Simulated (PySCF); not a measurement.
Parent: `[CH3:1][B:2]([CH3:3])[c:4]1[cH:5][cH:6][cH:7][cH:8][cH:9]1`, C8H11B.

Computed with PySCF 2.14.0, PBE0-D3(BJ)/def2-SVP geometry optimisation, gas phase. The geometries of the anions come from a basis without diffuse functions. One conformer each, not checked by frequencies here.

```csv
coordinate of the parent,value
C1–B2,1.577 Å
B2–C3,1.577 Å
B2–C4,1.574 Å
C4–C5,1.408 Å
C5–C6,1.392 Å
C6–C7,1.395 Å
C7–C8,1.395 Å
C8–C9,1.392 Å
C4–C9,1.408 Å
C1–B2–C3,121.1°
C1–B2–C4,119.5°
C3–B2–C4,119.5°
B2–C4–C5,121.5°
B2–C4–C9,121.5°
C5–C4–C9,117.0°
C4–C5–C6,121.7°
C5–C6–C7,119.8°
C6–C7–C8,119.8°
C7–C8–C9,119.8°
C4–C9–C8,121.7°
```

Problem. In one relative the bonds that all share with the parent change as follows (parent's numbers): C1–B2 +0.027, B2–C3 +0.027, B2–C4 -0.057, C4–C5 +0.021, C5–C6 -0.019, C6–C7 +0.061, C7–C8 +0.061, C8–C9 -0.019, C4–C9 +0.021 Å. Which is it?
A. `[CH3:1][B:2]([CH3:3])[c:4]1[cH:5][cH:6][c:7]([NH2:8])[cH:9][cH:10]1`
B. `[CH3:1][B:2]([CH3:3])[c:4]1[cH:5][cH:6][c:7]([O-:8])[cH:9][cH:10]1` (charge -1)

Solution. B. The changes in all of them (Å):

```csv
SMILES,C1–B2,B2–C3,B2–C4,C4–C5,C5–C6,C6–C7,C7–C8,C8–C9,C4–C9
CB(C)c1ccc([O-])cc1,+0.027,+0.027,-0.057,+0.021,-0.019,+0.061,+0.061,-0.019,+0.021
CB(C)c1ccc(N)cc1,+0.003,+0.004,-0.018,+0.003,-0.007,+0.014,+0.014,-0.007,+0.003
```

Atoms are paired thus: CB(C)c1ccc([O-])cc1: C1 = C1, B2 = B2, C3 = C3, C4 = C4, C5 = C10, C6 = C9, C7 = C7, C8 = C6, C9 = C5; CB(C)c1ccc(N)cc1: C1 = C1, B2 = B2, C3 = C3, C4 = C4, C5 = C5, C6 = C6, C7 = C7, C8 = C9, C9 = C10.

Cost: 3 timed runs behind this (PBE0-D3(BJ)/def2-SVP geometry optimisation; inputs of 20 to 22 atoms) took 62 s to 4 min of wall time each, on one thread of Arm Neoverse V2 or Intel Xeon Platinum 8488C. The hosts were shared with other jobs.
